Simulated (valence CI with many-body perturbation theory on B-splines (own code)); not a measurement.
**E1 transitions of Og113+**

Method: valence CI with perturbative core correlation (CI+MBPT): three valence electrons over a frozen Dirac-Fock core [He], a basis of 11 s, 11 p, 9 d, 7 f, 5 g, 2 h, 1 i functions for each j, with the one-electron correlation potential Σ1 (screened to all orders), the two-electron term Σ2, the three-electron term Σ3, Breit, model QED; selected single and double excitations, second order for the rest (own B-spline code, finite nucleus).

No measured spectrum was set against this ion. As an estimate, large intervals hold to a few tenths of a per cent, small ones and those within an open d or f shell to about a per cent. The start configuration was taken from a lighter ion of the sequence.

Lines 1 to 50 of 292 in falling wavelength, among levels below 52852 eV, chosen from the strongest by gf and those to the six lowest levels. Wavelengths and rates use the calculated energies. Electric multipoles are in the length gauge, E1 and E2 with the static RPA response of the core. Weak lines are less certain than strong ones. Lines between different terms over intervals too small for the method are left out, as are lines whose strength nearly cancels.

Levels are named by their leading jj configuration (3d3/2^4 stands for four electrons in 3d with j = 3/2), which in mixed levels can hold well under half, so a name can repeat and another be missing. Letters in brackets count levels of one name in rising energy.

```
λ vac (nm)                       Upper                       Lower   A (s⁻¹)  log gf  Branch %
     7.069       (2p1/2^2 4f7/2) J=7/2       (2p1/2^2 4d5/2) J=5/2  4.62e+10   -0.56       0.0
     7.016  (2s 2p1/2 4f7/2) J=7/2 [b]  (2s 2p1/2 4d5/2) J=5/2 [b]  4.28e+10   -0.60       0.0
     6.914  (2s 2p1/2 4f7/2) J=7/2 [a]  (2s 2p1/2 4d5/2) J=5/2 [a]  4.87e+10   -0.55       0.0
     6.836      (2s 2p1/2 4f7/2) J=9/2      (2s 2p1/2 4d5/2) J=7/2  5.06e+10   -0.45       0.0
     6.815          (2s^2 4f7/2) J=7/2          (2s^2 4d5/2) J=5/2  5.18e+10   -0.54       0.0
     6.254      (2s 2p1/2 2p3/2) J=5/2          (2s^2 2p3/2) J=3/2  9.77e+08   -2.46       0.1
     3.269      (2s 2p1/2 4f5/2) J=3/2      (2s 2p1/2 4d3/2) J=1/2  3.04e+11   -0.71       0.0
     3.254       (2p1/2^2 4f5/2) J=5/2       (2p1/2^2 4d3/2) J=3/2  4.45e+11   -0.37       0.0
     3.249  (2s 2p1/2 4f5/2) J=5/2 [b]  (2s 2p1/2 4d3/2) J=3/2 [b]  3.57e+11   -0.47       0.0
     3.221  (2s 2p1/2 4f5/2) J=5/2 [a]  (2s 2p1/2 4d3/2) J=3/2 [a]  4.38e+11   -0.39       0.0
     3.206      (2s 2p1/2 4f5/2) J=7/2      (2s 2p1/2 4d3/2) J=5/2  4.53e+11   -0.25       0.0
     3.201          (2s^2 4f5/2) J=5/2          (2s^2 4d3/2) J=3/2  4.58e+11   -0.37       0.0
     3.147       (2p1/2^2 4d5/2) J=5/2       (2p1/2^2 4p3/2) J=3/2  5.59e+11   -0.30       0.0
     3.126          (2s 2p1/2^2) J=1/2          (2s^2 2p1/2) J=1/2  1.76e+10   -2.29     100.0
     3.114       (2p1/2^2 2p3/2) J=3/2  (2s 2p1/2 2p3/2) J=3/2 [b]  1.11e+10   -2.19       0.0
     3.085      (2s 2p1/2 4d5/2) J=3/2      (2s 2p1/2 4p3/2) J=1/2  2.85e+11   -0.79       0.0
     3.076      (2s 2p1/2 4d5/2) J=7/2      (2s 2p1/2 4p3/2) J=5/2  8.54e+11   -0.01       0.0
     3.055  (2s 2p1/2 4d5/2) J=5/2 [a]  (2s 2p1/2 4p3/2) J=3/2 [a]  8.74e+11   -0.13       0.0
     3.041  (2s 2p1/2 4d5/2) J=5/2 [b]  (2s 2p1/2 4p3/2) J=3/2 [b]  7.51e+11   -0.20       0.0
     3.023          (2s^2 4d5/2) J=5/2          (2s^2 4p3/2) J=3/2  9.07e+11   -0.13       0.0
     2.998       (2p1/2^2 4d5/2) J=5/2      (2s 2p1/2 4d5/2) J=3/2  3.00e+11   -0.62       0.0
     2.941       (2p1/2^2 4p3/2) J=3/2      (2s 2p1/2 4p3/2) J=1/2  4.27e+11   -0.65       0.0
     2.171       (2p1/2^2 2p3/2) J=3/2      (2s 2p1/2 2p3/2) J=5/2  7.14e+10   -1.70       0.0
     2.075       (2p1/2^2 2p3/2) J=3/2  (2s 2p1/2 2p3/2) J=3/2 [a]  1.67e+10   -2.36       0.0
     1.312       (2p1/2^2 3d5/2) J=5/2       (2p1/2^2 3p3/2) J=3/2  2.55e+12   -0.40       0.0
     1.301  (2s 2p1/2 3d5/2) J=5/2 [a]  (2s 2p1/2 3p3/2) J=3/2 [a]  2.57e+12   -0.41       0.0
     1.300  (2s 2p1/2 3d5/2) J=5/2 [b]  (2s 2p1/2 3p3/2) J=3/2 [b]  2.16e+12   -0.48       0.0
     1.299      (2s 2p1/2 3d5/2) J=7/2      (2s 2p1/2 3p3/2) J=5/2  2.62e+12   -0.28       0.0
     1.296      (2s 2p1/2 3d5/2) J=3/2      (2s 2p1/2 3p3/2) J=1/2  2.06e+12   -0.68       0.0
     1.283          (2s^2 3d5/2) J=5/2          (2s^2 3p3/2) J=3/2  2.75e+12   -0.39       0.0
    0.6541  (2s 2p1/2 4d3/2) J=3/2 [b]  (2s 2p1/2 4p1/2) J=1/2 [b]  3.49e+13   -0.05       0.6
    0.6528      (2s 2p1/2 4d3/2) J=1/2  (2s 2p1/2 4p1/2) J=1/2 [b]  5.14e+13   -0.18       0.7
    0.6523  (2s 2p1/2 4p3/2) J=3/2 [b]     (2s 2p1/2 4s) J=1/2 [b]  3.79e+13   -0.02       4.1
    0.6520      (2s 2p1/2 4p3/2) J=1/2     (2s 2p1/2 4s) J=1/2 [b]  5.75e+13   -0.14       4.3
    0.6519      (2s 2p1/2 4d5/2) J=3/2          (2p1/2^2 4s) J=1/2  3.13e+13   -0.10       1.0
    0.6458  (2s 2p1/2 4p3/2) J=3/2 [a]     (2s 2p1/2 4s) J=1/2 [a]  6.78e+13    0.23      12.3
    0.6455          (2s^2 4d3/2) J=3/2          (2s^2 4p1/2) J=1/2  6.46e+13    0.21       1.0
    0.6455       (2p1/2^2 4d3/2) J=3/2       (2p1/2^2 4p1/2) J=1/2  6.48e+13    0.21       3.8
    0.6453       (2p1/2^2 4p3/2) J=3/2          (2p1/2^2 4s) J=1/2  3.99e+13    0.00       1.5
    0.6450          (2s^2 4p3/2) J=3/2             (2s^2 4s) J=1/2  7.19e+13    0.25      21.3
    0.6449      (2s 2p1/2 4p3/2) J=5/2         (2s 2p1/2 4s) J=3/2  7.22e+13    0.43      25.2
    0.6442  (2s 2p1/2 4p3/2) J=3/2 [b]         (2s 2p1/2 4s) J=3/2  3.20e+13   -0.10       3.4
    0.6438      (2s 2p1/2 4d3/2) J=5/2      (2s 2p1/2 4p1/2) J=3/2  6.62e+13    0.39       4.5
    0.6437  (2s 2p1/2 4d3/2) J=3/2 [a]  (2s 2p1/2 4p1/2) J=1/2 [a]  6.29e+13    0.19       2.1
    0.6412  (2s 2p1/2 4d3/2) J=3/2 [b]      (2s 2p1/2 4p1/2) J=3/2  2.96e+13   -0.14       0.5
    0.2753          (2s^2 3d3/2) J=3/2     (2s 2p1/2 3s) J=1/2 [b]  4.16e+13   -0.72       0.3
    0.2710  (2s 2p1/2 3d3/2) J=3/2 [b]  (2s 2p1/2 3p1/2) J=1/2 [b]  1.14e+14   -0.30       0.7
    0.2705      (2s 2p1/2 3d3/2) J=1/2  (2s 2p1/2 3p1/2) J=1/2 [b]  1.57e+14   -0.46       0.9
    0.2689  (2s 2p1/2 3p3/2) J=3/2 [b]     (2s 2p1/2 3s) J=1/2 [b]  1.23e+14   -0.27      17.9
    0.2686      (2s 2p1/2 3p3/2) J=1/2     (2s 2p1/2 3s) J=1/2 [b]  1.93e+14   -0.38       9.4
```

Cost: the calculation behind this needed 1.8 min of wall time on one thread of Arm Neoverse V1. The host was shared, so the time is rough.
